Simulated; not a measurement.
The cobalt ion Co2+, 25 electrons, occupied as [Ar] 3d7.

Calculated with a radial shooting solver on a logarithmic mesh with Libxc functionals: non-relativistic Kohn-Sham, PBE, spin-unpolarised, spherical densities, point nucleus.

Energy parts (eV):
| part | energy |
|---|---|
| total | -37591.443 |
| kinetic | 37563.518 |
| electron-nucleus | -89113.189 |
| Hartree | 15548.071 |
| exchange-correlation | -1589.843 |

Orbitals (lengths in bohr, moments of r in powers of bohr):
orbital,occ.,eigenvalue (eV),<r^4>,<1/r>,<r^2>
1s,2,-7535.071,0.00004807,26.51,0.004342
2s,2,-901.6067,0.01083,5.707,0.07892
2p,6,-785.2634,0.007975,5.663,0.06278
3s,2,-118.8444,0.8171,1.802,0.7090
3p,6,-84.0662,1.108,1.675,0.7936
3d,7,-27.2451,4.602,1.316,1.346

The highest occupied level is 3d at -27.245 eV. Summed over all electrons, <r^2> = 16.14 bohr^2, which gives a Langevin (diamagnetic) susceptibility term of -12.8 x 10^-6 cm^3/mol. The electron density at the nucleus is 1.337e+04 e/bohr^3. The density falls to 0.001 e/bohr^3 at r = 3.01 bohr. Virial ratio -V/T = 2.00074. For comparison, the ionisation energy in NIST's Atomic Spectra Database is 33.5 eV (semi-empirical). In exact Kohn-Sham theory the highest level is minus the ionisation energy, but local and semilocal functionals leave it too shallow, through self-interaction and a potential that decays too fast; potentials with the right tail come closer.

Beside tabulated values, note that spin-unpolarised runs miss the spin-polarisation part of the exchange energy of open shells.

Timing: the calculation behind this needed 0.05 s of wall time on one thread (processor not recorded).
